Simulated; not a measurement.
C8H20NbO4⁺, that is Nb(OEt)4 with one electron fewer. Total charge 1; triplet. Geometry r2SCAN-D4/def2-SVP, that of the neutral doublet; atoms count from 1.

```xyz
33

Nb    0.020    0.031   -0.529
O    -0.576    1.404    0.658
C    -1.316    1.639    1.824
C    -2.803    1.418    1.606
H    -0.947    0.984    2.640
H    -1.132    2.683    2.143
H    -3.370    1.630    2.527
H    -3.178    2.076    0.806
H    -3.003    0.375    1.311
O    -0.582   -1.593   -1.335
C    -1.136   -2.826   -0.963
C    -2.414   -2.667   -0.157
H    -1.340   -3.404   -1.885
H    -0.389   -3.399   -0.378
H    -2.845   -3.650    0.092
H    -2.215   -2.135    0.789
H    -3.164   -2.093   -0.724
O     1.092   -0.854    0.778
C     2.295   -0.841    1.496
C     2.262    0.177    2.624
H     2.471   -1.856    1.901
H     3.138   -0.622    0.809
H     3.216    0.179    3.176
H     2.084    1.190    2.229
H     1.453   -0.059    3.334
O     0.114    1.088   -2.105
C     0.896    1.864   -2.969
C     2.242    1.221   -3.259
H     0.331    2.001   -3.910
H     1.038    2.872   -2.531
H     2.828    1.840   -3.957
H     2.826    1.103   -2.332
H     2.105    0.225   -3.708
```

In the def2 sets Nb takes a core potential; there is no spin–orbit coupling. Single mean-field runs in def2-TZVP are fitted with def2-universal-jkfit. At PBE0-D4/def2-TZVP a singlet of charge 1 lies 4.12 eV below the triplet, each at its own geometry.

(1) Estimate the Mulliken populations of the heavy atoms from the PBE0/def2-TZVP orbitals of the program.

(2) Where does the spin sit?

(3) And the Mayer bond orders between bonded heavy atoms (over 0.3)?

Results:

(1) 
```csv
atom,charge (e),spin (α − β),d electrons
Nb1,1.53,0.86,2.84
O2,-0.46,0.24,–
C3,-0.04,-0.01,–
C4,-0.37,0.02,–
O10,-0.45,0.27,–
C11,-0.03,0.00,–
C12,-0.40,0.00,–
O18,-0.48,0.17,–
C19,-0.04,0.00,–
C20,-0.38,0.03,–
O26,-0.48,0.21,–
C27,-0.04,0.00,–
C28,-0.39,0.01,–
```
Mulliken values and Mayer orders depend strongly on the basis.

(2) Summed by element: Nb 0.86, O 0.88, C 0.06, H 0.19, of 2 unpaired in all. Largest on single atoms: Nb1 0.86, O10 0.27, O2 0.24.

(3) Nb1–O2 0.88 (1.91 Å); Nb1–O10 0.86 (1.91 Å); Nb1–O18 0.93 (1.91 Å); Nb1–O26 0.91 (1.90 Å); O2–C3 0.92 (1.40 Å); C3–C4 1.01 (1.52 Å); O10–C11 0.94 (1.40 Å); C11–C12 1.01 (1.52 Å); O18–C19 0.92 (1.40 Å); C19–C20 0.99 (1.52 Å); O26–C27 0.93 (1.40 Å); C27–C28 1.01 (1.52 Å).
